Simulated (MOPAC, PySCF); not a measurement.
CH₈Si₃, SMILES `C/[SiH]=[SiH]/[SiH3]`, neutral singlet in the gas phase. 

Cartesian coordinates (Å):
SMILES: C/[SiH]=[SiH]/[SiH3]
```xyz
12

C      2.7641     0.1215    -0.0563
Si     0.9363     0.3942    -0.3275
Si    -0.6741    -0.8046     0.4240
Si    -2.8146    -0.0264     0.0348
H      3.2498    -0.1902    -0.9840
H      2.9269    -0.6463     0.7013
H      3.2406     1.0463     0.2794
H      0.6309     1.3548    -1.4171
H     -0.4073    -1.7208     1.5623
H     -2.7083     1.0132    -1.0227
H     -3.7126    -1.1120    -0.4450
H     -3.4318     0.5703     1.2507
```
Charge 0, spin multiplicity 1.

All levels are single points at this geometry (PBE0-D3(BJ)/def2-TZVP); Pople sets use spherical d functions. Orbital energies aren't observables, and empty levels follow the basis.

```tsv
level	HOMO (eV)	LUMO (eV)	gap (eV)	dipole (D)	vertical IE, Delta-SCF (eV)
PBE0-D3(BJ)/def2-TZVP in PySCF	-5.75	-1.65	4.10	1.65	7.45
B3LYP/3-21G in PySCF	-5.58	-1.65	3.93	1.44	–
B3LYP/6-31G* in PySCF	-5.44	-1.62	3.82	1.55	7.45
B3LYP/LANL2DZ in PySCF	-5.65	-1.72	3.93	1.32	–
SVWN5/6-31G* in PySCF	-4.92	-2.31	2.61	1.61	7.60
HF/6-31G* in PySCF	-7.21	1.37	8.58	1.59	6.40
HF/STO-3G in PySCF	-3.45	6.45	9.90	0.51	–
AM1 in MOPAC	-8.42	-2.01	6.41	1.60	–
PM6 in MOPAC	-7.05	-1.32	5.73	1.61	–
```
